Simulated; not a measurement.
Reactions of BF2H3Si (`B[SiH](F)F`).

Calculated with an electronic-structure code (gas phase, PBE0-D4/def2-TZVP geometries, no zero-point term in ΔE). CCSD(T)/CBS adds triple-zeta CCSD(T) − MP2 to the extrapolated MP2 energy (def2 sets, frozen cores). This one scheme is used for every species. Double bonds are as drawn, so ΔE can hold a change between cis and trans. DFT in def2-TZVPP. Elements past krypton have def2 core potentials. For Au, Br, Ge, Se outer-core shells are correlated without core-valence functions, which leaves a few kJ/mol of doubt a bond. Scalar relativity is left out up to krypton. Each species was taken in one conformer, which may not be the lowest. Close contacts that the SMILES don't draw, and that count in the energies: Br···B 2.66 Å in `B[SiH](F)Br`; S···B 2.08 Å in `B[SiH](F)S`; Se···B 2.25 Å in `B[SiH](F)[SeH]`.

| reaction | ωB97X-V (kcal/mol) | CCSD/CBS(def2) (kcal/mol) | CCSD(T)/CBS(def2) (kcal/mol) |
| --- | --- | --- | --- |
| `B[SiH](F)F` + `B[SiH](C)B[SiH3]` → `B[SiH](B)F` + `C[SiH](F)B[SiH3]` | 2.1 | 2.8 | 3.3 |
| `B[SiH](F)F` + `C=N/C([SiH3])=C\Cl` → `B/C([SiH3])=C\Cl` + `C=N[SiH](F)F` | -34.3 | -36.1 | -35.9 |
| `B[SiH](F)F` + `[Br][Au]` → `B[SiH](F)Br` + `[F][Au]` | 50.6 | 55.8 | 53.7 |
| `B[SiH](F)F` + `FC[SiH2]F` → `F[SiH2]C[SiH](F)F` + `BF` | -73.1 | -75.3 | -75.8 |
| `B[SiH](F)F` + `OBCCCl` → `B[Si](O)(F)F` + `BCCCl` | 5.2 | 4.3 | 4.8 |
| `B[SiH](F)F` + `COCN` → `BNCOC` + `F[SiH2]F` | -41.3 | -42.0 | -42.4 |
| `B[SiH](F)F` + H₂S → `B[SiH](F)S` + H–F | 18.2 | 20.3 | 16.9 |
| `B[SiH](F)F` + `N[SiH2]OCO` → `BO[SiH2]N` + `OC[SiH](F)F` | -47.8 | -49.3 | -49.6 |
| `B[SiH](F)F` + `C[O][GeH]([Cl])[SeH]` → `B[SiH](F)[SeH]` + `C[O][GeH]([F])[Cl]` | 14.3 | 17.6 | 15.2 |
| `B[SiH](F)F` + H₂O → `B[SiH](O)F` + H–F | 9.7 | 10.0 | 9.6 |

Largest T1 diagnostic: 0.030, for `[F][Au]`, so its coupled-cluster energy is less sure.

Wall times of runs on species here (2 to 15 atoms): PBE0-D4/def2-TZVPP single point (30 runs), 0.15 to 19 s each on 2 to 4 threads; wB97X-V/def2-TZVPP single point (30 runs), 0.4 to 43 s each on 2 to 4 threads; CCSD(T)/def2-TZVPP single point (30 runs), 0.25 s to 8.3 min each on 2 to 4 threads, plus one NVIDIA H100 GPU for 2 of the runs; PBE0-D4/def2-TZVP vibrational analysis (20 runs), 0.8 s to 7 min each on 2 to 4 threads. They ran on various AMD EPYC, Arm Neoverse and Intel Xeon processors (where recorded). Some hosts and some GPUs were shared, and the program was a development build.
